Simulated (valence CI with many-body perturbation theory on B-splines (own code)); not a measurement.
**Forbidden lines of Og⁶⁷⁺**

Level of theory: valence CI with perturbative core correlation (CI+MBPT): five valence electrons over a frozen Dirac-Fock core [Kr] 4d10, radial functions for each j: 7 s, 7 p, 7 d, 7 f, 4 g, 2 h, with the one-electron correlation potential Σ1 (screened to all orders), the two-electron term Σ2, the three-electron term Σ3, Breit, model QED; selected single and double excitations, second order for the rest, scaled by the run's own slope (own B-spline code, finite nucleus).

The last digits are not significant, and no measured levels were compared; by estimate large intervals hold to a few tenths of a per cent, small ones and those within an open d or f shell to about a per cent. Among the levels kept, up to 420 cm⁻¹ of a level comes from second order outside the variational space, and about a tenth of that is noise between levels of different J, which matters for small intervals. Only levels of the ground parity were solved; by the run's estimate the other parity begins above the list, which can be wrong where configurations are misplaced. The start configuration was taken from a lighter ion of the sequence.

Lines 51 to 100 of 120 in falling wavelength, among levels below 133.24 eV, chosen from the decays that carry over 1 % of a level's rate. Wavelengths and rates use the calculated energies. Electric multipoles are in the length gauge, E1 and E2 with the static RPA response of the core. S is in atomic units (e²a₀⁴ for E2 and M2, e²a₀⁶ for E3), for M1 in squared Bohr magnetons. Weak lines are less certain than strong ones. Lines between different terms over intervals too small for the method are left out, as are lines whose strength nearly cancels.

Levels are named by their leading jj configuration (3d3/2^4 stands for four electrons in 3d with j = 3/2), which in mixed levels can hold well under half, so a name can repeat and another be missing. Letters in brackets count levels of one name in rising energy.

```csv
λ vac (nm),Upper,Lower,Type,A (s⁻¹),S (a.u.)
24.59,(4f5/2^3 4f7/2^2) J=9/2 [b],(4f5/2^4 4f7/2) J=7/2 [b],M1,2.91e+05,1.61e+00
24.30,(4f5/2^3 4f7/2^2) J=13/2 [a],(4f5/2^4 4f7/2) J=11/2 [a],M1,7.04e+05,5.24e+00
24.27,(4f5/2^3 4f7/2^2) J=5/2 [c],(4f5/2^4 4f7/2) J=5/2 [b],M1,2.00e+05,6.37e-01
23.99,(4f5/2^3 4f7/2^2) J=11/2 [a],(4f5/2^4 4f7/2) J=9/2 [a],M1,1.32e+06,8.09e+00
23.98,(4f5/2^4 4f7/2) J=7/2 [a],(4f5/2^5) J=5/2,M1,2.49e+06,1.02e+01
23.97,(4f5/2^3 4f7/2^2) J=11/2 [d],(4f5/2^4 4f7/2) J=11/2 [b],M1,1.99e+05,1.22e+00
23.89,(4f5/2^3 4f7/2^2) J=9/2 [d],(4f5/2^4 4f7/2) J=9/2 [b],M1,1.25e+05,6.32e-01
23.78,(4f5/2^3 4f7/2^2) J=11/2 [c],(4f5/2^4 4f7/2) J=9/2 [b],M1,5.26e+05,3.14e+00
23.66,(4f5/2^3 4f7/2^2) J=9/2 [c],(4f5/2^4 4f7/2) J=7/2 [b],M1,7.33e+05,3.60e+00
23.53,(4f5/2^3 4f7/2^2) J=15/2 [a],(4f5/2^4 4f7/2) J=15/2,M1,1.94e+06,1.50e+01
23.13,(4f5/2^4 4f7/2) J=5/2 [a],(4f5/2^5) J=5/2,M1,2.13e+06,5.86e+00
23.04,(4f5/2^3 4f7/2^2) J=3/2 [a],(4f5/2^4 4f7/2) J=1/2,M1,1.71e+06,3.11e+00
22.99,(4f5/2^3 4f7/2^2) J=1/2,(4f5/2^4 4f7/2) J=1/2,M1,4.77e+05,4.30e-01
22.64,(4f5/2^4 4f7/2) J=3/2 [a],(4f5/2^5) J=5/2,M1,1.29e+06,2.22e+00
22.62,(4f5/2^3 4f7/2^2) J=15/2 [b],(4f5/2^4 4f7/2) J=13/2,M1,9.89e+05,6.79e+00
22.61,(4f5/2^3 4f7/2^2) J=17/2 [a],(4f5/2^4 4f7/2) J=15/2,M1,1.49e+06,1.15e+01
22.60,(4f5/2^3 4f7/2^2) J=7/2 [c],(4f5/2^4 4f7/2) J=9/2 [b],M1,5.35e+05,1.83e+00
22.59,(4f5/2^3 4f7/2^2) J=5/2 [a],(4f5/2^4 4f7/2) J=3/2 [a],M1,1.35e+06,3.46e+00
22.53,(4f5/2^3 4f7/2^2) J=13/2 [a],(4f5/2^4 4f7/2) J=15/2,M1,2.98e+04,1.77e-01
22.39,(4f5/2^3 4f7/2^2) J=9/2 [d],(4f5/2^4 4f7/2) J=7/2 [b],M1,3.07e+05,1.28e+00
22.25,(4f5/2^3 4f7/2^2) J=9/2 [a],(4f5/2^4 4f7/2) J=7/2 [a],M1,4.00e+06,1.63e+01
22.12,(4f5/2^3 4f7/2^2) J=5/2 [a],(4f5/2^4 4f7/2) J=5/2 [a],M1,1.63e+06,3.92e+00
22.08,(4f5/2^3 4f7/2^2) J=11/2 [d],(4f5/2^4 4f7/2) J=9/2 [b],M1,8.49e+04,4.07e-01
22.08,(4f5/2^3 4f7/2^2) J=13/2 [b],(4f5/2^4 4f7/2) J=13/2,M1,2.74e+05,1.53e+00
22.05,(4f5/2^3 4f7/2^2) J=11/2 [b],(4f5/2^4 4f7/2) J=13/2,M1,1.15e+05,5.48e-01
22.03,(4f5/2^3 4f7/2^2) J=7/2 [b],(4f5/2^4 4f7/2) J=9/2 [a],M1,1.24e+06,3.92e+00
21.94,(4f5/2^3 4f7/2^2) J=9/2 [b],(4f5/2^4 4f7/2) J=9/2 [a],M1,8.62e+05,3.37e+00
21.84,(4f5/2^3 4f7/2^2) J=5/2 [c],(4f5/2^4 4f7/2) J=7/2 [b],M1,2.53e+05,5.86e-01
21.83,(4f5/2^3 4f7/2^2) J=7/2 [a],(4f5/2^4 4f7/2) J=5/2 [a],M1,2.37e+06,7.31e+00
21.82,(4f5/2^3 4f7/2^2) J=3/2 [a],(4f5/2^4 4f7/2) J=3/2 [a],M1,1.00e+06,1.54e+00
21.80,(4f5/2^3 4f7/2^2) J=9/2 [c],(4f5/2^4 4f7/2) J=11/2 [a],M1,3.70e+05,1.42e+00
21.77,(4f5/2^3 4f7/2^2) J=1/2,(4f5/2^4 4f7/2) J=3/2 [a],M1,2.70e+06,2.06e+00
21.73,(4f5/2^3 4f7/2^2) J=13/2 [b],(4f5/2^4 4f7/2) J=11/2 [a],M1,3.64e+04,1.94e-01
21.70,(4f5/2^3 4f7/2^2) J=11/2 [b],(4f5/2^4 4f7/2) J=11/2 [a],M1,6.04e+05,2.74e+00
21.45,(4f5/2^4 4f7/2) J=1/2,(4f5/2^5) J=5/2,E2,3.90e+02,3.16e-04
21.40,(4f5/2^3 4f7/2^2) J=5/2 [a],(4f5/2^4 4f7/2) J=7/2 [a],M1,1.47e+06,3.20e+00
21.38,(4f5/2^3 4f7/2^2) J=3/2 [a],(4f5/2^4 4f7/2) J=5/2 [a],M1,2.67e+05,3.87e-01
21.25,(4f5/2^3 4f7/2^2) J=7/2 [c],(4f5/2^4 4f7/2) J=7/2 [b],M1,5.22e+05,1.48e+00
21.22,(4f5/2^3 4f7/2^2) J=13/2 [c],(4f5/2^4 4f7/2) J=11/2 [a],M1,5.68e+05,2.82e+00
21.20,(4f5/2^3 4f7/2^2) J=9/2 [c],(4f5/2^4 4f7/2) J=9/2 [a],M1,1.90e+04,6.70e-02
21.13,(4f5/2^3 4f7/2^2) J=7/2 [a],(4f5/2^4 4f7/2) J=7/2 [a],M1,9.23e+05,2.58e+00
21.10,(4f5/2^3 4f7/2^2) J=11/2 [b],(4f5/2^4 4f7/2) J=9/2 [a],M1,7.43e+04,3.11e-01
20.79,(4f5/2^3 4f7/2^2) J=5/2 [b],(4f5/2^4 4f7/2) J=3/2 [a],M1,6.26e+05,1.25e+00
20.75,(4f5/2^3 4f7/2^2) J=19/2,(4f5/2^4 4f7/2) J=15/2,E2,1.04e+02,7.14e-04
20.72,(4f5/2^3 4f7/2^2) J=9/2 [d],(4f5/2^4 4f7/2) J=11/2 [a],M1,6.99e+05,2.31e+00
20.63,(4f5/2^3 4f7/2^2) J=11/2 [c],(4f5/2^4 4f7/2) J=11/2 [a],M1,1.16e+05,4.54e-01
20.62,(4f5/2^4 4f7/2) J=9/2 [a],(4f5/2^5) J=5/2,E2,2.41e+02,8.03e-04
20.61,(4f5/2^3 4f7/2^2) J=3/2 [b],(4f5/2^4 4f7/2) J=1/2,M1,2.22e+05,2.88e-01
20.44,(4f5/2^3 4f7/2^2) J=17/2 [b],(4f5/2^4 4f7/2) J=15/2,M1,2.40e+03,1.37e-02
20.39,(4f5/2^3 4f7/2^2) J=5/2 [b],(4f5/2^4 4f7/2) J=5/2 [a],M1,1.84e+06,3.46e+00
```

Cost: the calculation behind this took 6.9 min on one thread of Intel Xeon at 2.3 GHz. The host was shared with other jobs.
